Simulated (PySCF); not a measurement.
Isomers of C6H14ClFSi, mass 168.054 u with the commonest isotopes. Computed with PBE0/pcSseg-1 in PySCF (dipole) on a GFN2-xTB geometry, gas phase. One conformer each, none proved a minimum here; rigid rotors.

Task: Order these by dipole moment, largest first.
A. `[CH3:1][C@@H:2]([SiH3:3])[C@:4]([CH3:5])([CH2:6][F:7])[CH2:8][Cl:9]` with C1–C2–C4–C5 46°, C2–C4–C6–F7 -68°, C2–C4–C8–Cl9 -63°
B. `[CH3:1][SiH2:2][C@@H:3]([Cl:4])[C@@H:5]([CH3:6])[C@@H:7]([CH3:8])[F:9]` with C1–Si2–C3–Cl4 55°, Si2–C3–C5–C6 -52°, C3–C5–C7–C8 168°
C. `[CH3:1][CH:2]([CH3:3])[SiH2:4][C@:5]([CH3:6])([Cl:7])[CH2:8][F:9]` with C1–C2–Si4–C5 61°, C2–Si4–C5–C6 47°, Si4–C5–C8–F9 -60°
D. `[CH3:1][CH2:2][C@@:3]([CH3:4])([SiH3:5])[C@:6]([CH3:7])([F:8])[Cl:9]` with C1–C2–C3–C4 -57°, C2–C3–C6–C7 -59°
E. `[CH3:1][C:2]([CH3:3])([Cl:4])[C:5]([CH3:6])([CH3:7])[SiH2:8][F:9]` with C1–C2–C5–C6 167°, C2–C5–Si8–F9 157°

Result: E (2.73 D), A (2.48 D), D (2.25 D), B (1.75 D), C (1.09 D).

Task: Order these by rotational constant A, smallest first.
A. `[CH3:1][C:2]([CH3:3])([Cl:4])[C:5]([CH3:6])([CH3:7])[SiH2:8][F:9]` with C1–C2–C5–C6 167°, C2–C5–Si8–F9 157°
B. `[CH3:1][CH2:2][Si@@H:3]([F:4])[CH2:5][C@H:6]([CH3:7])[CH2:8][Cl:9]` with C1–C2–Si3–F4 176°, C2–Si3–C5–C6 -173°, Si3–C5–C6–C7 -165°, C5–C6–C8–Cl9 61°
C. `[CH3:1][C@@H:2]([SiH3:3])[C@:4]([CH3:5])([CH2:6][F:7])[CH2:8][Cl:9]` with C1–C2–C4–C5 46°, C2–C4–C6–F7 -68°, C2–C4–C8–Cl9 -63°
D. `[CH3:1][SiH2:2][C@@H:3]([Cl:4])[C@@H:5]([CH3:6])[C@@H:7]([CH3:8])[F:9]` with C1–Si2–C3–Cl4 55°, Si2–C3–C5–C6 -52°, C3–C5–C7–C8 168°
E. `[CH3:1][CH:2]([CH3:3])[SiH2:4][C@:5]([CH3:6])([Cl:7])[CH2:8][F:9]` with C1–C2–Si4–C5 61°, C2–Si4–C5–C6 47°, Si4–C5–C8–F9 -60°
F. `[CH3:1][C@@H:2]([SiH3:3])[C@@:4]([CH3:5])([CH2:6][F:7])[CH2:8][Cl:9]` with C1–C2–C4–C5 70°, C2–C4–C6–F7 -49°, C2–C4–C8–Cl9 -173°
G. `[CH3:1][CH2:2][C@@:3]([CH3:4])([SiH3:5])[C@:6]([CH3:7])([F:8])[Cl:9]` with C1–C2–C3–C4 -57°, C2–C3–C6–C7 -59°
H. `[CH3:1][CH:2]([CH3:3])[C@@:4]([F:5])([SiH3:6])[CH2:7][CH2:8][Cl:9]` with C1–C2–C4–F5 -176°, C2–C4–C7–C8 169°, C4–C7–C8–Cl9 -178°
I. `[CH3:1][CH2:2][CH2:3][Si@:4]([F:5])([CH2:6][CH3:7])[CH2:8][Cl:9]` with C1–C2–C3–Si4 -177°, C2–C3–Si4–F5 68°, C3–Si4–C6–C7 -176°, C3–Si4–C8–Cl9 72°

Result: I (1255 MHz), C (1291 MHz), F (1408 MHz), G (1456 MHz), E (1538 MHz), A (1586 MHz), D (1622 MHz), B (1673 MHz), H (1779 MHz).

Task: Order these by rotational constant B, largest first.
A. `[CH3:1][CH2:2][CH2:3][Si@:4]([F:5])([CH2:6][CH3:7])[CH2:8][Cl:9]` with C1–C2–C3–Si4 -177°, C2–C3–Si4–F5 68°, C3–Si4–C6–C7 -176°, C3–Si4–C8–Cl9 72°
B. `[CH3:1][CH2:2][C@@:3]([CH3:4])([SiH3:5])[C@:6]([CH3:7])([F:8])[Cl:9]` with C1–C2–C3–C4 -57°, C2–C3–C6–C7 -59°
C. `[CH3:1][C:2]([CH3:3])([Cl:4])[C:5]([CH3:6])([CH3:7])[SiH2:8][F:9]` with C1–C2–C5–C6 167°, C2–C5–Si8–F9 157°
D. `[CH3:1][CH:2]([CH3:3])[C@@:4]([F:5])([SiH3:6])[CH2:7][CH2:8][Cl:9]` with C1–C2–C4–F5 -176°, C2–C4–C7–C8 169°, C4–C7–C8–Cl9 -178°
E. `[CH3:1][C@@H:2]([SiH3:3])[C@:4]([CH3:5])([CH2:6][F:7])[CH2:8][Cl:9]` with C1–C2–C4–C5 46°, C2–C4–C6–F7 -68°, C2–C4–C8–Cl9 -63°
F. `[CH3:1][CH:2]([CH3:3])[SiH2:4][C@:5]([CH3:6])([Cl:7])[CH2:8][F:9]` with C1–C2–Si4–C5 61°, C2–Si4–C5–C6 47°, Si4–C5–C8–F9 -60°
G. `[CH3:1][SiH2:2][C@@H:3]([Cl:4])[C@@H:5]([CH3:6])[C@@H:7]([CH3:8])[F:9]` with C1–Si2–C3–Cl4 55°, Si2–C3–C5–C6 -52°, C3–C5–C7–C8 168°

Result: B (950.8 MHz), C (910.5 MHz), E (833.4 MHz), F (768.1 MHz), G (744.3 MHz), A (674.8 MHz), D (578.6 MHz).

```
                              SMILES  point group  Ia (u·Å²)  Ib (u·Å²)  Ic (u·Å²)      κ  μa (D)  μb (D)  μc (D)
       C[C@@H]([SiH3])[C@](C)(CF)CCl           C1     391.57     606.41     635.99  -0.84    0.29    1.87    1.60
            CC(C)[SiH2][C@](C)(Cl)CF           C1     328.69     657.95     831.33  -0.66    0.75    0.02    0.80
                  CCC[Si@](F)(CC)CCl           C1     402.58     748.93     913.86  -0.65    0.85    0.26    0.44
           CC(C)[C@@](F)([SiH3])CCCl           C1     284.09     873.41     927.50  -0.95    2.22    0.13    1.07
C[SiH2][C@@H](Cl)[C@@H](C)[C@@H](C)F           C1     311.63     678.98     860.60  -0.70    1.38    0.12    1.06
      C[C@@H]([SiH3])[C@@](C)(CF)CCl           C1     358.83     659.34     730.65  -0.79    0.63    1.52    0.61
             CC(C)(Cl)C(C)(C)[SiH2]F           C1     318.72     555.08     638.83  -0.70    1.93    1.89    0.34
            CC[Si@@H](F)C[C@H](C)CCl           C1     302.14     870.91     962.02  -0.90    1.28    2.27    0.86
      CC[C@@](C)([SiH3])[C@](C)(F)Cl           C1     347.00     531.55     650.47  -0.49    1.80    0.42    1.28
```

Time and hardware: 9 timed runs behind this (PBE0/pcSseg-1 NMR shielding; inputs of 23 atoms) needed 75 s to 2.2 min of wall time each (median 1.8 min), on one thread of Arm Neoverse N1 or Arm Neoverse V1. The hosts were shared with other jobs, which can slow a run.
